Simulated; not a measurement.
Calculated with an electronic-structure code (gas phase, PBE0-D4/def2-TZVP geometries, no zero-point term in ΔE). CBS: MP2 limit from def2 TZ/QZ plus the TZ coupled-cluster correction, frozen cores. This one scheme is used for every species. Functionals use def2-TZVPP. B3LYP here is the variant with VWN-RPA as its local correlation; programs differ in this. Each species was taken in one conformer, which may not be the lowest.

`O=C=[N][AlH2]` + `NC(O)=S` → `NC(=S)[O][AlH2]` + `N=C=O`  (ligand exchange at the Al–N bond)

`O=C=[N][AlH2]`:

Cartesian coordinates in Å:
```
O -2.102 -0.237 1.978
C -1.254 -0.142 1.183
N -0.385 -0.043 0.368
Al 0.896 0.101 -0.844
H 2.375 0.256 -0.324
H 0.470 0.065 -2.360
```

`NC(O)=S`:

Z-matrix (Å, degrees):
```
N
C 1 1.335
H 1 1.002 2 118.9
H 1 1.005 2 120.7 3 -179.9
O 2 1.337 1 111.1 3 179.9
S 2 1.647 1 125.7 3 -0.1
H 5 0.966 2 105.9 1 180.0
```

`NC(=S)[O][AlH2]`:

Z-matrix (Å, degrees):
```
N
C 1 1.348
H 1 1.006 2 122.0
H 1 1.003 2 118.2 3 -179.8
S 2 1.642 1 123.0 3 179.9
O 2 1.327 1 114.5 3 -0.2
Al 6 1.706 2 142.0 1 0.3
H 7 1.568 6 116.8 2 180.0
H 7 1.583 6 116.2 2 -0.0
```

`N=C=O`:

Cartesian coordinates in Å:
```
N 0.171 -0.568 -0.484
C -0.048 0.143 0.468
O -0.226 0.714 1.463
H 0.103 -0.289 -1.446
```

Problem. Is it downhill or uphill in electronic energy at CCSD(T)/CBS, and by how much? (An estimate is asked.)

Solution. The program gave: Uphill: ΔE = +0.42 eV.

Problem. What do these levels give: PBE-D4, B3LYP-D4, ωB97X-V, SCS-MP2/def2-TZVPP, MP2/def2-QZVPP, CCSD/CBS(def2)? (An estimate is asked.)

Solution. The calculation gave: PBE-D4 0.40, B3LYP-D4 0.40, ωB97X-V 0.45, SCS-MP2/def2-TZVPP 0.46, MP2/def2-QZVPP 0.44, CCSD/CBS(def2) 0.44 eV.

Largest T1 diagnostic among the species: 0.018.

The D4 term adds −0.04 eV with B3LYP and −0.02 eV with PBE0; it sums over pairs of atoms, weighted by their polarisabilities, and B3LYP, whose exchange is more repulsive, gets the larger term. From PBE to PBE0 (25 % exact exchange), in def2-TZVPP and without D4, ΔE moves by +0.05 eV. In def2-TZVPP, CCSD(T) changes the Hartree–Fock value by −0.13 eV (the triples alone add −0.02 eV) and MP2 changes it by −0.11 eV.

Wall-clock times of runs on species here (4 to 9 atoms): PBE-D4/def2-TZVPP single point (4 runs), 1.2 to 2.3 s each on 2 to 4 threads; wB97X-V/def2-TZVPP single point (4 runs), 3.2 to 7 s each on 2 to 4 threads; PBE0-D4/def2-TZVP relaxation (4 runs), 9 to 26 s each on 2 to 4 threads; PBE0-D4/def2-TZVP vibrational analysis (3 runs), 16 to 78 s each on 2 threads. They ran on various AMD EPYC and Arm Neoverse processors (where recorded). Some hosts were shared, and the program was a development build.
